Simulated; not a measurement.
Ne, configuration 1s1.5 2s2 2p6 3d0.5 (fractional occupations, a model configuration).

Calculated with a radial shooting solver on a logarithmic mesh with Libxc functionals: non-relativistic Kohn-Sham, PBE, spin-unpolarised, spherical densities, point nucleus.

Energy parts (Ry):
part                      energy
total                 -226.36851
kinetic                225.77258
electron-nucleus      -548.86641
Hartree                118.94311
exchange-correlation   -22.21779

Orbitals (lengths in bohr, moments of r in powers of bohr; r(90%) holds 90 % of the orbital's charge):
1s: occ. 1.5; eigenvalue (Ry) -64.51958; r(90%) 0.278; <r^4> 0.002767
2s: occ. 2; eigenvalue (Ry) -3.40028; r(90%) 1.38; <r^4> 1.610
2p: occ. 6; eigenvalue (Ry) -1.70857; r(90%) 1.54; <r^4> 2.721
3d: occ. 0.5; eigenvalue (Ry) -0.03265; r(90%) 22.9; <r^4> 119100

The highest occupied level is 3d at -0.444 eV. Virial ratio -V/T = 2.00264. The electron density at the nucleus is 490 e/bohr^3. The density falls to 0.001 e/bohr^3 at r = 2.73 bohr. Summed over all electrons, <r^2> = 153.4 bohr^2, which gives a Langevin (diamagnetic) susceptibility term of -121 x 10^-6 cm^3/mol.

Timing: the run behind this needed 0.16 s of wall time on one thread (processor not recorded).
